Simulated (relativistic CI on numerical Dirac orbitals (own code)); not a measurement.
**Energy levels of Mc XCIV**

Method of calculation: Dirac-Coulomb-Breit CI, orbitals from a KLI potential per configuration, model QED (radiative potential, 1s self-energy scaled to tabulated hydrogen-like ionisation energies up to Z = 110 and extrapolated), unscaled Slater integrals (own radial code, finite nucleus).

Configuration list (outside the closed core [Ne]): 3s2 3p6 3d4, 3s2 3p5 3d5, 3s2 3p4 3d6, 3s 3p6 3d5, 3p6 3d6, 3s2 3p6 3d3 4s, 3s 3p5 3d6, 3s2 3p6 3d3 4p, 3s2 3p6 3d3 4d, 3s2 3p5 3d4 4s, 3s2 3p6 3d3 4f, 3s2 3p6 3d2 4s2, 3s2 3p6 3d2 4s 4p, 3s2 3p6 3d2 4s 4d, 3s2 3p5 3d3 4s2, 3s2 3p6 3d3 5s. Levels of other configurations are missing.

The lowest level is 3s2 3p6 3d4 3P_0, with 62 % of that term; Hund's rules for 3s2 3p6 3d4 give 5D with J = 0, of which the calculation keeps J, while another term leads.

| No. | Configuration | Term | J | E (10³ cm⁻¹) | % | Next component (%) | Lifetime (s) |
| --- | --- | --- | --- | --- | --- | --- | --- |
| 1 | 3s2 3p6 3d4 | 3P | 0 | 0.0 | 62 | 20 5D |  |
| 2 | 3s2 3p6 3d4 | 5D | 1 | 4462.6 | 50 | 50 3P | 5.27e-10 |
| 3 | 3s2 3p6 3d4 | 1G | 4 | 4589.1 | 28 | 26 3F |  |
| 4 | 3s2 3p6 3d4 | 1D | 2 | 4685.3 | 23 | 21 3D | 4.75e-07 |
| 5 | 3s2 3p6 3d4 | 3F | 3 | 4723.7 | 33 | 20 3G | 6.78e-05 |
| 6 | 3p5 3d5(2D) | 3F° | 4 | 8969.9 | 32 | 23 5D° | 1.53e-11 |
| 7 | 3s2 3p6 3d4 | 5D | 2 | 9028.8 | 63 | 16 3P | 3.33e-10 |
| 8 | 3s2 3p6 3d4 | 5D | 0 | 9052.6 | 68 | 26 1S | 2.68e-10 |
| 9 | 3p5 3d5(2D) | 3P° | 2 | 9057.7 | 23 | 19 3D° | 1.44e-11 |
| 10 | 3s2 3p6 3d4 | 3H | 4 | 9058.6 | 41 | 29 5D | 5.25e-10 |
| 11 | 3s2 3p6 3d4 | 5D | 3 | 9107.7 | 45 | 22 3G | 5.31e-10 |
| 12 | 3s2 3p6 3d4 | 3H | 5 | 9109.1 | 65 | 35 3G | 1.16e-09 |
| 13 | 3s2 3p6 3d4 | 1I | 6 | 9123.4 | 58 | 41 3H | 1.71e-06 |
| 14 | 3p5 3d5(2D) | 3D° | 3 | 9203.2 | 30 | 16 3F° | 1.38e-11 |
| 15 | 3s2 3p6 3d4 | 3F | 3 | 9245.3 | 43 | 28 3G | 8.98e-10 |
| 16 | 3s2 3p6 3d4 | 3G | 4 | 9248.7 | 47 | 44 1G | 3.27e-09 |
| 17 | 3s2 3p6 3d4 | 3D | 1 | 9250.0 | 49 | 36 3P | 6.31e-10 |
| 18 | 3s2 3p6 3d4 | 3F | 2 | 9298.6 | 34 | 29 3P | 1.90e-09 |
| 19 | 3s2 3p6 3d4 | 3F | 2 | 9493.0 | 58 | 25 3P | 6.46e-10 |
| 20 | 3s2 3p6 3d4 | 3F | 4 | 9559.7 | 64 | 31 1G | 2.26e-09 |
| 21 | 3p5 3d5(2F) | 3D° | 1 | 9621.7 | 32 | 22 3P° | 7.96e-14 |
| 22 | 3s2 3p6 3d4 | 1D | 2 | 9786.5 | 59 | 21 3P | 1.72e-08 |
| 23 | 3s2 3p6 3d4 | 1S | 0 | 10070.7 | 66 | 34 3P | 5.18e-09 |
| 24 | 3p5 3d5(6S) | 7P° | 4 | 13350.5 | 27 | 27 5D° | 8.70e-12 |
| 25 | 3p5 3d5(2H) | 3H° | 6 | 13448.5 | 42 | 26 5G° | 1.84e-11 |
| 26 | 3p5 3d5(2F) | 3F° | 3 | 13458.2 | 22 | 18 5P° | 9.16e-12 |
| 27 | 3p5 3d5(4D) | 5F° | 5 | 13460.1 | 29 | 27 3G° | 1.44e-11 |
| 28 | 3p5 3d5(2H) | 3I° | 7 | 13481.3 | 49 | 27 5H° | 3.39e-11 |
| 29 | 3p5 3d5(2F) | 3F° | 2 | 13504.4 | 23 | 18 5P° | 1.98e-12 |
| 30 | 3p5 3d5(4P) | 3P° | 1 | 13549.5 | 28 | 25 3D° | 1.00e-11 |
| 31 | 3p5 3d5(2F) | 3F° | 4 | 13550.6 | 34 | 19 1G° | 1.07e-11 |
| 32 | 3s2 3p5 3d5 | 3F° | 3 | 13579.0 | 21 | 19 5D° | 2.82e-12 |
| 33 | 3s2 3p6 3d4 | 5D | 4 | 13649.2 | 45 | 24 3H | 2.93e-10 |
| 34 | 3p5 3d5(2G) | 3H° | 6 | 13655.0 | 45 | 22 1I° | 3.16e-11 |
| 35 | 3s2 3p6 3d4 | 5D | 3 | 13674.9 | 42 | 37 3F | 2.67e-10 |
| 36 | 3p5 3d5(2D) | 3F° | 4 | 13685.7 | 44 | 16 5F° | 1.12e-12 |
| 37 | 3p5 3d5(2S) | 3P° | 2 | 13708.0 | 22 | 14 3D° | 4.87e-13 |
| 38 | 3p5 3d5(2G) | 3G° | 5 | 13709.3 | 35 | 24 3H° | 1.30e-12 |
| 39 | 3s2 3p6 3d4 | 3H | 6 | 13717.8 | 58 | 41 1I | 6.61e-10 |
| 40 | 3p5 3d5(2D) | 3D° | 3 | 13724.2 | 32 | 25 3F° | 1.24e-12 |
| 41 | 3p5 3d5(4F) | 3G° | 4 | 13730.0 | 25 | 23 3F° | 1.19e-11 |
| 42 | 3s2 3p6 3d4 | 3G | 5 | 13735.6 | 65 | 35 3H | 5.24e-10 |
| 43 | 3p5 3d5(2F) | 3G° | 5 | 13749.8 | 41 | 25 3H° | 4.92e-13 |
| 44 | 3s2 3p6 3d4 | 3D | 1 | 13759.1 | 37 | 31 5D | 2.33e-10 |
| 45 | 3p5 3d5(4P) | 3D° | 2 | 13809.9 | 32 | 23 3F° | 4.92e-13 |
| 46 | 3p5 3d5(2F) | 3D° | 1 | 13846.5 | 36 | 25 1P° | 4.77e-12 |
| 47 | 3s2 3p6 3d4 | 3F | 2 | 13880.1 | 45 | 33 3P | 3.69e-10 |
| 48 | 3s2 3p6 3d4 | 3D | 3 | 13895.6 | 36 | 28 1F | 4.86e-10 |
| 49 | 3p5 3d5(2G) | 3F° | 2 | 13919.4 | 23 | 20 1D° | 9.01e-13 |
| 50 | 3p5 3d5(2F) | 1F° | 3 | 13986.9 | 18 | 18 3G° | 2.07e-13 |
| 51 | 3p5 3d5(2F) | 3G° | 5 | 13995.5 | 39 | 26 1H° | 3.47e-13 |
| 52 | 3s2 3p6 3d4 | 1S | 0 | 14009.1 | 57 | 38 3P | 6.38e-10 |
| 53 | 3p5 3d5(2D) | 3P° | 0 | 14067.9 | 57 | 43 5D° | 8.23e-14 |
| 54 | 3p5 3d5(2G) | 3F° | 4 | 14073.6 | 31 | 31 3G° | 2.01e-13 |
| 55 | 3p5 3d5(2D) | 3D° | 2 | 14084.8 | 37 | 23 3P° | 1.26e-12 |
| 56 | 3s2 3p6 3d4 | 1G | 4 | 14110.2 | 57 | 25 3F | 6.10e-10 |
| 57 | 3s2 3p6 3d4 | 3F | 3 | 14134.6 | 62 | 33 1F | 5.33e-10 |
| 58 | 3p5 3d5(2F) | 3D° | 1 | 14145.9 | 24 | 23 5P° | 7.04e-14 |
| 59 | 3s2 3p6 3d4 | 3P | 1 | 14157.2 | 83 | 14 3D | 4.00e-10 |
| 60 | 3s2 3p6 3d4 | 1D | 2 | 14173.6 | 45 | 27 3P | 5.99e-10 |
| 61 | 3p5 3d5(2D) | 3P° | 1 | 14238.0 | 40 | 29 3D° | 1.78e-12 |
| 62 | 3p5 3d5(2D) | 3F° | 3 | 14249.7 | 36 | 29 1F° | 6.71e-13 |
| 63 | 3p5 3d5(2D) | 3F° | 3 | 14255.4 | 27 | 21 3G° | 7.85e-14 |
| 64 | 3p5 3d5(2H) | 1G° | 4 | 14273.5 | 28 | 25 3H° | 6.60e-14 |
| 65 | 3p5 3d5(2F) | 3D° | 2 | 14291.1 | 30 | 18 1D° | 7.26e-14 |
| 66 | 3p5 3d5(2D) | 3P° | 0 | 14294.3 | 77 | 16 5D° | 3.83e-12 |
| 67 | 3p5 3d5(2D) | 3F° | 3 | 14367.8 | 29 | 23 1F° | 7.66e-14 |
| 68 | 3p5 3d5(2D) | 3D° | 1 | 14396.2 | 27 | 21 3P° | 7.15e-14 |
| 69 | 3p5 3d5(2D) | 3D° | 2 | 14420.7 | 31 | 26 3F° | 7.47e-14 |
| 70 | 3p5 3d5(6S) | 7P° | 4 | 17857.1 | 39 | 23 3F° | 6.25e-12 |

Energies count from the lowest computed level; ° marks odd parity; lifetimes are radiative, by E1, M1, E2, M2 decay to levels of this space only; some are left blank where a channel outside the calculation adds to the decay or the decay crosses a small, uncertain gap. Percentages are summed over parent terms; the parents shown are those of the largest component, closed shells are left out there.

The mean weight of the leading LS term, summed over parents, in these 70 levels is 41 %, and that of the leading jj configuration (from the same eigenvectors) 100 %, so jj coupling describes them better and the LS labels are nominal.

At this charge energies of transitions that change n are usually good to better than 1 %, and those within a shell (Δn = 0) to a few per cent.

LS names give the leading component of a level, which can be under half, so a name can repeat, a term be missing and a line seem to break the LS rules.

Run time: the run behind this took 1.6 s on one thread (processor not recorded).
